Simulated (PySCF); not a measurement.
# Telling isomers of C$_{3}$H$_{6}$Cl$_{2}$OSi apart by NMR

Calculated, not measured (PySCF 2.14.0 with density-fitted response routines): NMR shieldings at PBE0/pcSseg-1/GIAO, GFN2-xTB geometry. Non-relativistic, rapidly exchanging positions averaged, no solvent, single conformer.

Referencing at the same level of theory: ¹H, ¹³C against TMS. Where no couplings were computed, multiplicities follow the n + 1 count of equivalent neighbours, and m marks all less simple cases (inequivalent or close neighbours, rings, F or P nearby). Shifts are as computed. Against solution values, carbons near 30 ppm lie about +3 ppm off and those near 130 ppm about +5 ppm; carbons on Cl a further +6 ppm. Of 1211 compounds with measured shifts, 218 miss one by over three times the rms of a fit or turn the order of signals round; such compounds aren't used in these exercises. Carbons bonded to Cl come out too deshielded.

(1) Tabulate the signals of `C=COC[SiH](Cl)Cl`, `CC(Cl)(Cl)[SiH2]C=O`, `C=C(C)O[SiH](Cl)Cl`, `C=C[Si](Cl)(Cl)OC` and their relative energies.

(2) What is the quickest way to tell C=COC[SiH](Cl)Cl from C=C(C)O[SiH](Cl)Cl?

(3) What is the quickest way to tell C=C(C)O[SiH](Cl)Cl from C=C[Si](Cl)(Cl)OC?

(4) What is the quickest way to tell C=COC[SiH](Cl)Cl from CC(Cl)(Cl)[SiH2]C=O?

Results:

(1) 
```tsv
SMILES	carbon types	δC	δH	E rel. (kcal/mol)
C=COC[SiH](Cl)Cl	1×CH 2×CH2	161.7, 87.6, 63.8	6.83 (m, 1H), 5.83 (t, 1H), 4.25 (m, 1H), 4.15 (m, 1H), 3.54 (d, 2H)	33.9
CC(Cl)(Cl)[SiH2]C=O	1×C 1×CH 1×CH3	242.8, 87.0, 36.7	12.25 (t, 1H), 4.54 (d, 2H), 2.41 (s, 3H)	91.7
C=C(C)O[SiH](Cl)Cl	1×C 1×CH2 1×CH3	163.1, 96.7, 24.8	5.77 (s, 1H), 4.48 (br s, 1H), 4.24 (br s, 1H), 1.97 (s, 3H)	0.0
C=C[Si](Cl)(Cl)OC	1×CH 1×CH2 1×CH3	142.7, 142.7, 53.7	6.47 (m, 1H), 6.14 (m, 1H), 6.11 (m, 1H), 3.93 (s, 3H)	1.0
```

Energies are electronic energies at PBE0/pcSseg-1 on these geometries, without zero-point or thermal terms, each for the one conformer computed, which needn't be the lowest.

(2) Both give the same number of carbon signals, but DEPT or the intensities differ. The first has an alkene carbon bearing oxygen (CH) at 161.7 ppm, the second an alkene carbon bearing oxygen (C) at 163.1 ppm. In the proton spectra the most deshielded non-exchanging signals are 6.83 (m, 1H) and 5.77 (s, 1H).

(3) Both give the same number of carbon signals, but DEPT or the intensities differ. The first has an alkene carbon bearing oxygen (C) at 163.1 ppm, the second an alkene CH at 142.7 ppm. Their most deshielded carbons lie at 163.1 and 142.7 ppm. In the proton spectra the most deshielded non-exchanging signals are 5.77 (s, 1H) and 6.47 (m, 1H).

(4) Both give the same number of carbon signals, but DEPT or the intensities differ. The first has an alkene carbon bearing oxygen (CH) at 161.7 ppm, the second a carbonyl carbon (CH) at 242.8 ppm. In the proton spectra the most deshielded non-exchanging signals are 6.83 (m, 1H) and 12.25 (t, 1H).

Run times: 4 timed runs behind this (PBE0/pcSseg-1 NMR shielding; inputs of 13 atoms) needed 23 to 42 s of wall time each, on one thread of Arm Neoverse N1 or Arm Neoverse V1. The hosts were shared with other jobs.
